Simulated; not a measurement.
Input:

Input:
```yaml
crystal:
  periodic: [false, false, false]
  atoms:
    - {symbol: Sb, position_ang: [0.06785236, 0.04010139, 0.98563919]}
    - {symbol: Br, position_ang: [0.88206480, -1.82779314, -0.70905765]}
    - {symbol: Br, position_ang: [-0.98093538, 1.76935969, -0.72715946]}
basis:
  gaussian:
    orbitals: def2-TZVPD
hamiltonian:
  xc: {name: B2PLYP}
total_charge: -1
magnetization: {spin_polarized: false}
correlation: {electrons: outside_noble_gas}
```

Task: Predict the final energy.

Result: -5387.59981 Eh (B2PLYP/def2-TZVPD). The basis has 170 functions.
